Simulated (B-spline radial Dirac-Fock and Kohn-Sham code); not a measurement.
## Po³⁶⁺: scattering cross sections and density moments

System: Po³⁶⁺, configuration 1s2 2s2 2p6 3s2 3p6 3d10 4s2 4p6 4d10 4f2.

Input of the calculation (task.json; shells as n, l, electrons):

```json
{"items": [{
  "Z": 84,
  "q": 36,
  "cfg": [[1, 0, 2], [2, 0, 2], [2, 1, 6], [3, 0, 2], [3, 1, 6], [3, 2, 10], [4, 0, 2], [4, 1, 6], [4, 2, 10], [4, 3, 2]],
  "A": 209,
  "rrms": 5.5628,
  "do": ["scatter"],
  "s": [0.0, 0.05, 0.06, 0.07, 0.09, 0.11, 0.14, 0.17, 0.22, 0.27, 0.33, 0.41, 0.5, 0.62, 0.77, 0.95, 1.18, 1.46, 1.81, 2.23, 2.76, 3.42, 4.23],
  "pz": [0, 0.1, 0.2, 0.3, 0.4, 0.5, 0.6, 0.8, 1.0, 1.2, 1.4, 1.6, 1.8, 2.0, 2.5, 3.0, 4.0, 5.0, 7.0, 10.0, 15.0, 20.0, 30.0, 40.0, 60.0, 100.0],
  "hv_scatter": [2000, 8047.8, 10000, 30000, 50000, 200000, 500000, 1000000]
}]}
```

Launch: `python xray_run.py task.json out`

Method: Dirac-Fock densities. Computed with a radial atomic solver.

| Property | Result |
| --- | --- |
| Sum of ⟨r⟩ | 10.72 bohr |
| Sum of ⟨r²⟩ | 3.626 bohr² |
| Sum of ⟨1/r⟩ | 619.55 per bohr |
| Langevin diamagnetic susceptibility | -2.87 × 10⁻⁶ cm³/mol |
| Lamb shielding (α²/3)Σ⟨1/r⟩ | 11000 ppm |

Coherent scattering is the Thomson cross section weighted by f₀², without anomalous dispersion; incoherent scattering is Klein-Nishina weighted by S. The Lamb formula is the non-relativistic shielding expression. Electron correlation is left out. A dash stands where the photon energy is too low for the approximation behind that column; near and below the binding energies the other columns are rough too.

```tsv
hν (keV)	coherent (b)	incoherent (b)	incoherent per electron (b)
2	1511	–	–
8.0478	1237	–	–
10	1118	3.315	0.0691
30	398.7	11.27	0.235
50	201.8	15.03	0.313
200	20.67	17.09	0.356
500	3.844	13.29	0.277
1000	1.012	9.960	0.207
```

Incoherent scattering overtakes coherent scattering between 200 and 500 keV.
